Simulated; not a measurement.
Results of a calculation; reference values are marked as such.
Correlation energies from several functionals, in hartree. Species: Bk4+ [Rn] 5f7; Ga3+ [Ar] 3d10; Xe13+ [Kr] 4d5; Au+ [Xe] 4f14 5d10; Fm90+ [Ne]. Code: a radial shooting solver on a logarithmic mesh with Libxc functionals. Model: non-relativistic Kohn-Sham, LDA (Slater exchange, Perdew-Wang correlation), spin-polarised, spherical densities, point nucleus. Every spin shell is full or empty, so the densities are truly spherical. Functionals are evaluated on that one density, not self-consistently.

PW92: Bk4+ -10.085; Ga3+ -2.6242; Xe13+ -4.3212; Au+ -8.1729; Fm90+ -1.5205
VWN5: Bk4+ -10.125; Ga3+ -2.6368; Xe13+ -4.3401; Au+ -8.2064; Fm90+ -1.5236
PZ: Bk4+ -10.089; Ga3+ -2.6200; Xe13+ -4.3145; Au+ -8.1790; Fm90+ -1.5288
PBE: Bk4+ -6.0061; Ga3+ -1.3852; Xe13+ -2.2940; Au+ -4.8143; Fm90+ -0.45199
PBEsol: Bk4+ -6.6985; Ga3+ -1.5828; Xe13+ -2.6075; Au+ -5.3864; Fm90+ -0.54520
OP (B88): Bk4+ -5.0872; Ga3+ -1.3566; Xe13+ -2.1286; Au+ -4.1844; Fm90+ -0.52685
SCAN: Bk4+ -6.0580; Ga3+ -1.3842; Xe13+ -2.2742; Au+ -4.8476; Fm90+ -0.44585
B95: Bk4+ -7.5388; Ga3+ -1.6702; Xe13+ -2.9231; Au+ -5.9653; Fm90+ -0.82836

Run times: 5 timed runs behind this needed 0.12 to 0.46 s of wall time each (median 0.26 s), on one thread (processor not recorded).
